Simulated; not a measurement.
Polarisabilities and homonuclear dispersion coefficients (atomic units). Level of theory: non-relativistic Kohn-Sham, PBE, spin-polarised, spherical densities, point nucleus; open shells are filled with parallel spins first (a radial shooting solver on a logarithmic mesh with Libxc functionals). Response by self-consistent Sternheimer equations with the Hartree and adiabatic LDA kernel. For heavy and open-shell atoms this level of theory can miss by tens of per cent. "Uncoupled" leaves out the induced potential. Quadrupole and octupole values are given only where no p, d or f shell is open. The Sternheimer factor gamma scales a distant field gradient at the nucleus by 1 - gamma.

species  configuration  alpha1 (bohr^3)  alpha1, uncoupled  alpha2 (bohr^5)  alpha3 (bohr^7)      C6      C8  Sternheimer gamma  recommended alpha1
Ni        [Ar] 3d8 4s2            48.43              87.07                -                -   389.9       -                  -            49 +/- 3
Cu+          [Ar] 3d10            8.193              11.03            68.48            334.9   27.69   610.2              -7.67                   -
Zn2+         [Ar] 3d10            2.949              3.730            9.929            37.54   7.891   97.40              -9.86                   -
Ga3+         [Ar] 3d10            1.459              1.787            3.059            8.530   3.248   27.70              -8.68                   -
Ge4+         [Ar] 3d10           0.8531              1.025            1.286            2.761   1.624   10.57              -7.62                   -
As5+         [Ar] 3d10           0.5523             0.6545           0.6448            1.107  0.9154   4.806              -6.76                   -
Se6+         [Ar] 3d10           0.3827             0.4491           0.3624           0.5117  0.5595   2.455              -6.06                   -
Br7+         [Ar] 3d10           0.2783             0.3240           0.2205           0.2620  0.3626   1.361              -5.48                   -
Kr8+         [Ar] 3d10           0.2097             0.2426           0.1423           0.1448  0.2456  0.8028              -5.00                   -

Recommended values: Schwerdtfeger and Nagle, table of static dipole polarisabilities (2023 update), measured or computed.

Time and hardware: 9 timed runs behind this took 0.46 to 3.1 s of wall time each (median 0.48 s), on one thread (processor not recorded).
